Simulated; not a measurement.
One change: `[OH][Zn][CH2]Br` becomes `[OH][Zn][CH2]Cl`.

PBE0-D4/def2-TZVP geometries, multiplicity 1. Each molecule was computed in one conformer, which needn't be the lowest.

Scalar relativity is left out up to krypton. Spin–orbit coupling is left out; it splits and shifts lone-pair levels of the heavy atoms by tenths of an eV.

| property | `[OH][Zn][CH2]Br` |
| --- | --- |
| size of the dipole moment (ωB97M-V/def2-TZVPP) / D | 3.15 |
| LUMO energy (B3LYP/def2-TZVPP) / eV | -1.31 |
| HOMO energy (B3LYP/def2-TZVPP) / eV | -7.21 |
| HOMO–LUMO gap (B3LYP/def2-TZVPP) / eV | 5.90 |
| HOMO energy (ωB97M-V/def2-TZVPP) / eV | -9.61 |
| HOMO energy (PBE0/def2-TZVPP) / eV | -7.42 |

Q: Give the same properties after the change, and the shifts. (Best estimate.)

A: Computed: 
| property | `[OH][Zn][CH2]Cl` | shift |
| --- | --- | --- |
| size of the dipole moment (ωB97M-V/def2-TZVPP) / D | 0.63 | -2.52 |
| LUMO energy (B3LYP/def2-TZVPP) / eV | -1.00 | 0.31 |
| HOMO energy (B3LYP/def2-TZVPP) / eV | -7.44 | -0.23 |
| HOMO–LUMO gap (B3LYP/def2-TZVPP) / eV | 6.44 | 0.54 |
| HOMO energy (ωB97M-V/def2-TZVPP) / eV | -9.87 | -0.26 |
| HOMO energy (PBE0/def2-TZVPP) / eV | -7.65 | -0.23 |

With PBE0 the HOMO falls by 0.23 eV and the LUMO rises by 0.34 eV, so the gap widens by about 0.57 eV. PBE moves the HOMO by -0.18 eV and ωB97M-V by -0.26 eV. Dipoles are sizes alone; their direction can turn.

Positive LUMOs are unbound, so they and the gaps depend on the basis.

B3LYP here is the variant with VWN-RPA as its local correlation; programs differ in this.

Wall times of runs on species here (7 atoms): PBE0-D4/def2-TZVPP single point (2 runs), 3.7 to 4.4 s each; B97M-V/def2-TZVPP single point (2 runs), 12 to 14 s each; wB97M-V/def2-TZVPP single point (2 runs), 14 to 18 s each; PBE0-D4/def2-TZVP vibrational analysis (2 runs), 2.1 to 2.5 min each; PBE0-D4/def2-TZVP relaxation (2 runs), 39 s to 4.5 min each. They ran on 2 to 4 threads of Arm Neoverse V2. The hosts were shared with other jobs. The program was a development build.
